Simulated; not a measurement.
C₆H₁₂CuNO⁻, that is Cu(NCMe)(OtBu) with one electron more. Charge -1, multiplicity 2. Geometry PBE-D4/def2-SVP, that of the neutral singlet; atoms count from 1.

Cartesian coordinates in Å:
```
Cu 0.633 -0.643 0.786
N 2.118 -1.648 0.665
C 3.089 -2.303 0.571
C 4.287 -3.111 0.452
H 4.090 -4.151 0.784
H 5.104 -2.692 1.075
H 4.629 -3.138 -0.602
O -0.849 0.326 1.024
C -1.507 1.048 0.015
C -1.963 0.101 -1.115
C -2.738 1.711 0.667
C -0.576 2.134 -0.564
H -2.543 0.622 -1.907
H -1.075 -0.370 -1.588
H -2.592 -0.709 -0.692
H -3.393 0.930 1.102
H -3.328 2.310 -0.057
H -2.409 2.373 1.493
H 0.307 1.654 -1.039
H -0.208 2.785 0.255
H -1.077 2.770 -1.325
```

The highest occupied level of the charge -1 doublet lies above zero (up to 2.70 eV). By energy differences it is unbound by 0.89 eV (vertical, to the charge 0 singlet, at PBE0-D4/def2-TZVP) and held by the finite basis.

Problem. Estimate the Mulliken populations from the PBE0/def2-TZVP orbitals of the program.

Solution. 
| atom | charge (e) | spin (α − β) | d electrons |
| --- | --- | --- | --- |
| Cu1 | -0.20 | 0.15 | 9.81 |
| N2 | -0.04 | 0.26 | – |
| C3 | -0.24 | 0.43 | – |
| C4 | -0.15 | -0.19 | – |
| H5 | 0.02 | 0.14 | – |
| H6 | 0.04 | 0.10 | – |
| H7 | 0.11 | 0.05 | – |
| O8 | -0.53 | 0.00 | – |
| C9 | 0.35 | 0.02 | – |
| C10 | -0.34 | -0.02 | – |
| C11 | -0.35 | 0.00 | – |
| C12 | -0.34 | -0.02 | – |
| H13 | 0.05 | 0.00 | – |
| H14 | 0.08 | 0.03 | – |
| H15 | 0.09 | 0.00 | – |
| H16 | 0.09 | 0.00 | – |
| H17 | 0.06 | 0.00 | – |
| H18 | 0.09 | 0.00 | – |
| H19 | 0.08 | 0.03 | – |
| H20 | 0.09 | 0.00 | – |
| H21 | 0.05 | 0.00 | – |
Mulliken values and Mayer orders depend strongly on the basis.

Problem. Where does the spin sit?

Solution. Summed by element: Cu 0.15, N 0.26, C 0.23, H 0.36, O 0.00, of 1 unpaired in all. Largest on single atoms: C3 0.43, N2 0.26, C4 -0.19.

Problem. And the Mayer bond orders between bonded heavy atoms (over 0.3)?

Solution. Cu1–N2 0.99 (1.80 Å); Cu1–O8 0.82 (1.79 Å); N2–C3 2.35 (1.17 Å); C3–C4 1.03 (1.45 Å); O8–C9 1.07 (1.40 Å); C9–C10 0.94 (1.54 Å); C9–C11 0.92 (1.54 Å); C9–C12 0.94 (1.54 Å).
